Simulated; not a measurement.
Total energies of `C/C(O)=C/Br`.

Cartesian coordinates in Å:
```
C -0.542 -0.907 0.847
C 0.051 -0.060 -0.220
O 0.215 -0.721 -1.378
C 0.379 1.218 -0.031
Br 1.129 2.240 -1.427
H 0.098 -1.773 1.034
H -1.518 -1.280 0.527
H -0.661 -0.346 1.773
H 0.603 -0.114 -2.025
H 0.245 1.742 0.900
```

Charge 0, multiplicity 1. Correlated methods include outer-core shells of Br, which these sets cover unevenly. Scalar relativity is left out up to krypton. Geometry: relaxed with PBE0-D4/def2-TZVP. It is one conformer, not always the lowest. Basis def2-TZVPP.

RPA on PBE orbitals: Hartree–Fock energy of these orbitals -2763.79570 Eh, correlation -1.58035 Eh (frozen core).

```json
{"functional": "LDA (SPW92)", "energy without D4 (Eh)": "-2761.58936", "D4 term (kJ/mol)": "–"}
{"functional": "PBE", "energy without D4 (Eh)": "-2766.15182", "D4 term (kJ/mol)": "-20.3"}
{"functional": "revPBE", "energy without D4 (Eh)": "-2766.49413", "D4 term (kJ/mol)": "-66.6"}
{"functional": "BLYP", "energy without D4 (Eh)": "-2766.72868", "D4 term (kJ/mol)": "-45.5"}
{"functional": "r2SCAN", "energy without D4 (Eh)": "-2766.65025", "D4 term (kJ/mol)": "-5.0"}
{"functional": "B97M-V", "energy without D4 (Eh)": "-2766.29130", "D4 term (kJ/mol)": "–"}
{"functional": "PBE0", "energy without D4 (Eh)": "-2766.25292", "D4 term (kJ/mol)": "-17.0"}
{"functional": "B3LYP", "energy without D4 (Eh)": "-2766.80493", "D4 term (kJ/mol)": "-32.7"}
{"functional": "r2SCANh", "energy without D4 (Eh)": "-2766.63935", "D4 term (kJ/mol)": "-5.3"}
{"functional": "r2SCAN0", "energy without D4 (Eh)": "-2766.62437", "D4 term (kJ/mol)": "-5.8"}
{"functional": "HSE06 (plane-wave form)", "energy without D4 (Eh)": "-2766.24721", "D4 term (kJ/mol)": "-15.8"}
{"functional": "BHLYP", "energy without D4 (Eh)": "-2766.64910", "D4 term (kJ/mol)": "-23.9"}
{"functional": "CAM-B3LYP", "energy without D4 (Eh)": "-2766.80659", "D4 term (kJ/mol)": "-17.2"}
{"functional": "LC-ωPBE", "energy without D4 (Eh)": "-2766.29395", "D4 term (kJ/mol)": "–"}
{"functional": "ωB97X-V", "energy without D4 (Eh)": "-2766.47666", "D4 term (kJ/mol)": "–"}
{"functional": "ωB97M-V", "energy without D4 (Eh)": "-2766.55004", "D4 term (kJ/mol)": "–"}
{"functional": "B2PLYP", "energy without D4 (Eh)": "-2766.23248", "D4 term (kJ/mol)": "–"}
{"functional": "PBE-QIDH", "energy without D4 (Eh)": "-2765.91435", "D4 term (kJ/mol)": "–"}
```

B3LYP takes the VWN-RPA correlation (the form of Gaussian; ORCA's B3LYP/G). HSE06 is the plane-wave form, built on full-range PBE exchange. The double hybrids freeze the cores in their second-order part.

LC-ωPBE has ω = 0.4 bohr⁻¹.

Wall times of runs on this molecule (10 atoms): LC-wPBE/def2-TZVPP single point, 2.7 s; PBE0-D4/def2-TZVPP single point, 3.4 s; wB97X-V/def2-TZVPP single point, 8.5 s; wB97M-V/def2-TZVPP single point, 12 s; PBE0-D4/def2-TZVP relaxation, 26 s; PBE0-D4/def2-TZVP vibrational analysis, 3.1 min. They ran on 4 threads of Arm Neoverse V1. The hosts were shared, and the program was a development build.
